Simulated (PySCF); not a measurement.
Ranking problems on computed properties.

Species are written as SMILES; each is one conformer at its optimised geometry, gas phase, non-relativistic unless stated. Electronic properties by PySCF.

The conformers computed, where there is a choice (atom-mapped SMILES and torsion angles):
- `[O:1]=[S:2](=[O:3])([Cl:4])[CH:5]1[CH2:6][CH2:7]1`: O1–S2–C5–C6 113°
- `[CH2:1]=[C:2]([CH3:3])[S:4](=[O:5])(=[O:6])[Cl:7]`: C1–C2–S4–O5 -4°
- `[F:1][Si@H:2]([PH2:3])[SiH2:4][PH2:5]`: F1–Si2–Si4–P5 -50°, H–P3–Si2–F1 -83°, H–P3–Si2–F1 -176°, H–P5–Si4–Si2 -49°, H–P5–Si4–Si2 44°
- `[O:1]=[CH:2][C:3](=[O:4])[C:5]([F:6])([F:7])[C:8]([F:9])([F:10])[F:11]`: O1–C2–C3–O4 151°, C2–C3–C5–F6 -27°, C3–C5–C8–F9 -56°
- `[CH2:1]=[CH:2][CH2:3][S:4](=[O:5])(=[O:6])[Cl:7]`: C1–C2–C3–S4 -102°, C2–C3–S4–O5 -45°
- `[CH3:1]/[CH:2]=[C:3](\[F:4])[C:5](=[O:6])[Cl:7]`: C2–C3–C5–O6 0°
- `[CH2:1]=[CH:2][O:3][Si@:4]([OH:5])([SiH3:6])[S:7][CH3:8]`: C1–C2–O3–Si4 -7°, C2–O3–Si4–O5 71°, O3–Si4–S7–C8 -173°, H–O5–Si4–O3 49°

The conformers of `C#C[C@H]1C[SiH2]CS1` aren't listed.

Question: Rank by HOMO energy, highest first (B3LYP/def2-SVPD at GFN2-xTB geometries).
A. `O=CC(=O)C(F)(F)C(F)(F)F`
B. `Cn1ccpc1`
C. `C=CCS(=O)(=O)Cl`
D. `[SiH2]1C[C@@H](SC1)C#C`
E. `O=S(=O)(Cl)C1CC1`
F. `C=C(C)S(=O)(=O)Cl`
G. `F[Si@H](P)[SiH2]P`
H. `C/C=C(\F)C(=O)Cl`

Answer: B (-6.02 eV), D (-6.22 eV), G (-6.96 eV), H (-7.99 eV), C (-8.14 eV), A (-8.28 eV), F (-8.68 eV), E (-8.82 eV).

Question: Rank by HOMO–LUMO gap, highest first (B3LYP/def2-SVPD at GFN2-xTB geometries).
A. `F[Si@H](P)[SiH2]P`
B. `C/C=C(\F)C(=O)Cl`
C. `O=CC(=O)C(F)(F)C(F)(F)F`
D. `C=CCS(=O)(=O)Cl`
E. `C#C[C@H]1C[SiH2]CS1`

Answer: D (6.16 eV), E (5.96 eV), A (5.82 eV), B (5.39 eV), C (4.15 eV).

Give the two extremes of that set in kcal/mol.

`O=CC(=O)C(F)(F)C(F)(F)F`: 96 kcal/mol; `C=CCS(=O)(=O)Cl`: 142 kcal/mol.

Question: Rank by electronic spatial extent ⟨r²⟩ about the centre of nuclear charge, highest first (B3LYP/def2-SVPD at GFN2-xTB geometries).
A. `Cn1ccpc1`
B. `O=CC(=O)C(F)(F)C(F)(F)F`
C. `O=S(=O)(Cl)C1CC1`
D. `O=S(=O)(CC=C)Cl`

Answer: B (1355 bohr²), D (981 bohr²), C (943 bohr²), A (646 bohr²).

Question: Rank by static isotropic polarisability, highest first (B3LYP/def2-SVPD at GFN2-xTB geometries).
A. `C/C=C(\F)C(=O)Cl`
B. `O=C(C(C(F)(F)F)(F)F)C=O`
C. `Cn1ccpc1`
D. `O=S(=O)(Cl)C1CC1`

Answer: C (77.8 au), D (74.2 au), A (71.4 au), B (57.3 au).

By how much do the two ends of that ranking differ?

By 20.5 au, between `Cn1ccpc1` and `O=CC(=O)C(F)(F)C(F)(F)F`.

Question: Rank by smallest rotational constant, lowest first (GFN2-xTB).
A. `O=S(=O)(Cl)C1CC1`
B. `Cn1ccpc1`
C. `C=C(C)S(=O)(=O)Cl`
D. `O=CC(=O)C(F)(F)C(F)(F)F`
E. `ClS(=O)(CC=C)=O`
F. `C=CO[Si@](O)([SiH3])SC`

Answer: F (0.700 GHz), D (0.919 GHz), E (1.297 GHz), A (1.359 GHz), C (1.507 GHz), B (1.894 GHz).

By how much do the two ends of that ranking differ?

By 1.194 GHz, between `Cn1ccpc1` and `C=CO[Si@](O)([SiH3])SC`.

Question: Rank by lowest triplet excitation (Tamm–Dancoff), lowest first (TDA B3LYP/def2-SVPD at GFN2-xTB geometries).
A. `C/C=C(\F)C(=O)Cl`
B. `F[Si@@H]([SiH2]P)P`
C. `O=S(CC=C)(Cl)=O`
D. `O=S(=O)(Cl)C1CC1`
E. `Cn1ccpc1`

Answer: A (3.27 eV), E (3.66 eV), C (4.23 eV), B (4.44 eV), D (5.18 eV).

By how much do the two ends of that ranking differ?

By 1.91 eV, between `O=S(=O)(Cl)C1CC1` and `C/C=C(\F)C(=O)Cl`.

Run times: 9 timed runs behind this (inputs of 11 to 18 atoms) took 19 to 76 s of wall time each (median 37 s), on one thread of various Arm Neoverse and Intel Xeon processors (where recorded). Some hosts were shared with other jobs.
